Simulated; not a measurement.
The numbers below are computed, except where a source is named.
Charge is removed step by step from the 3d level of Md38+, starting from [Kr] 4d10 4f14 5s2 5p1. Code: a radial shooting solver on a logarithmic mesh with Libxc functionals. Model: scalar-relativistic Kohn-Sham, PBE, spin-unpolarised, spherical densities, finite nucleus; Fermi nuclear charge, rms radius 5.89 fm (estimated from 0.836 A^(1/3) + 0.57 fm).

removed (e)  E - E(0) (eV)  eigenvalue (eV)  E minus straight line (eV)
0                    0.000          -5949.5                       0.000
0.125               743.37          -5968.2                      -8.221
0.25                1489.1          -5987.0                     -14.099
0.375               2237.1          -6005.8                     -17.633
0.5                 2987.5          -6024.6                     -18.818
0.625               3740.3          -6043.5                     -17.650
0.75                4495.4          -6062.3                     -14.127
0.875               5252.9          -6081.3                      -8.245
1                   6012.7          -6100.2                       0.000

Removing the whole electron costs 6012.7 eV by Delta-SCF, against 5949.5 eV from minus the eigenvalue at the starting occupation. Slater's transition state (half an electron removed) gives 6024.6 eV. Integrating minus the eigenvalue over the occupation (Janak's theorem) gives 6024.7 eV. In this scalar-relativistic scheme the density is built from large components alone, so the theorem holds only approximately. The mean slope of the eigenvalue, de/dn, is 151 eV per electron.

Timing: 9 timed runs behind this took 0.11 s of wall time each, on one thread (processor not recorded).
